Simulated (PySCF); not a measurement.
## A series of derivatives of C#CC[SiH3]

Parent skeleton `[CH:1]#[C:2][CH2:3][SiH3:4]`; one hydrogen on atom 1 is replaced by X. Hydrogens on one atom are averaged.

How the numbers were obtained: GFN2-xTB structure, σ from GIAO-PBE0/pcSseg-1, in PySCF (no solvent, non-relativistic, rapidly exchanging positions averaged, single conformer).

Referencing at the same level of theory: TMS for 13C (σ = 186.93 ppm), 29Si (σ = 349.16 ppm), 1H (σ = 31.72 ppm).

Parent (X = H): C1 73.3, C2 85.8, C3 -0.5, Si4 -68.4, H(C3) 1.81, H(Si4) 3.98 ppm. Effects are Δδ = δ(X) − δ(H), positive for deshielding.

Known members:
```json
{"X": "CCl3", "C1": "+9.6", "C2": "+19.8", "C3": "+1.2", "Si4": "-0.1", "H(C3)": "+0.20", "H(Si4)": "+0.10"}
{"X": "CH2SiH3", "C1": "+8.8", "C2": "-3.7", "C3": "+0.6", "Si4": "-0.4", "H(C3)": "-0.01", "H(Si4)": "-0.04"}
{"X": "isopropenyl", "C1": "+14.1", "C2": "+11.3", "C3": "+1.7", "Si4": "-1.1", "H(C3)": "+0.19", "H(Si4)": "-0.01"}
{"X": "C(S)CH3", "C1": "+22.3", "C2": "+34.6", "C3": "+4.5", "Si4": "+0.1", "H(C3)": "+0.45", "H(Si4)": "+0.09"}
{"X": "CHCl2", "C1": "+8.2", "C2": "+17.6", "C3": "+1.2", "Si4": "-0.7", "H(C3)": "+0.14", "H(Si4)": "+0.06"}
```

Four more derivatives gave (Δδ, ppm):
| compound | C1 | C2 | C3 | Si4 | H(C3) | H(Si4) |
| --- | --- | --- | --- | --- | --- | --- |
| 1 | +8.1 | +9.3 | +1.2 | -1.2 | +0.07 | +0.04 |
| 2 | +13.0 | -1.3 | +0.6 | -1.1 | +0.02 | +0.00 |
| 3 | +5.1 | +19.8 | +1.7 | +0.4 | +0.25 | +0.05 |
| 4 | -0.4 | +3.3 | +0.2 | -0.4 | +0.05 | +0.03 |

Their substituents are CH2CN, CH2Cl, CH=NMe, nPr. Which is which?

Answers

1: X = CH2Cl ([SiH3]CC#CCCl); 2: X = nPr (CCCC#CC[SiH3]); 3: X = CH=NMe (C/N=C\C#CC[SiH3]); 4: X = CH2CN (N#CCC#CC[SiH3]).

Time and hardware: 10 timed runs behind this (PBE0/pcSseg-1 NMR shielding; inputs of 10 to 19 atoms) needed 14 s to 2.1 min of wall time each (median 82 s), on one thread of Arm Neoverse V1 or Intel Xeon at 2.5 GHz (where recorded). Some hosts were shared, so the times are rough.
